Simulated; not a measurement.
All-electron atom: the promethium ion Pm3+ in [Xe] 4f4. Method: Dirac Kohn-Sham, PBEsol, spin-unpolarised, spherical densities, point nucleus; open shells fill j = l - 1/2 first; computed with a radial shooting solver on a logarithmic mesh with Libxc functionals.

Unscreened Slater integrals over Kohn-Sham orbitals (hartree). Large and small components are both included. Empty in this configuration: 4f7/2.

F0(4f5/2,4f5/2): 0.99573
F2(4f5/2,4f5/2): 0.46676
F4(4f5/2,4f5/2): 0.29149
F0(4f5/2,5p3/2): 0.65284
F2(4f5/2,5p3/2): 0.23335
G2(4f5/2,5p3/2): 0.12607
G4(4f5/2,5p3/2): 0.096985
F0(4f5/2,5p1/2): 0.67880
G2(4f5/2,5p1/2): 0.14249
F0(4f5/2,5s1/2): 0.73341
G3(4f5/2,5s1/2): 0.14843
F0(4f5/2,4f7/2): 0.99061
F2(4f5/2,4f7/2): 0.46418
F4(4f5/2,4f7/2): 0.28983
G2(4f5/2,4f7/2): 0.46335
G4(4f5/2,4f7/2): 0.28934
G6(4f5/2,4f7/2): 0.20776
F0(5p3/2,5p3/2): 0.54962
F2(5p3/2,5p3/2): 0.29772
F0(5p3/2,5p1/2): 0.56265
G2(5p3/2,5p1/2): 0.30223
F0(5p3/2,5s1/2): 0.58819
G1(5p3/2,5s1/2): 0.39064
F0(5p3/2,4f7/2): 0.65144
F2(5p3/2,4f7/2): 0.23459
G2(5p3/2,4f7/2): 0.12819
G4(5p3/2,4f7/2): 0.098362
F0(5p1/2,5p1/2): 0.57702
F0(5p1/2,5s1/2): 0.60531
G1(5p1/2,5s1/2): 0.41559
F0(5p1/2,4f7/2): 0.67723
G4(5p1/2,4f7/2): 0.10982
F0(5s1/2,5s1/2): 0.63934
F0(5s1/2,4f7/2): 0.73147
G3(5s1/2,4f7/2): 0.15014
F0(4f7/2,4f7/2): 0.98556
F2(4f7/2,4f7/2): 0.46166
F4(4f7/2,4f7/2): 0.28822
F6(4f7/2,4f7/2): 0.20694

Time and hardware: the run behind this took 0.22 s of wall time on one thread (processor not recorded).
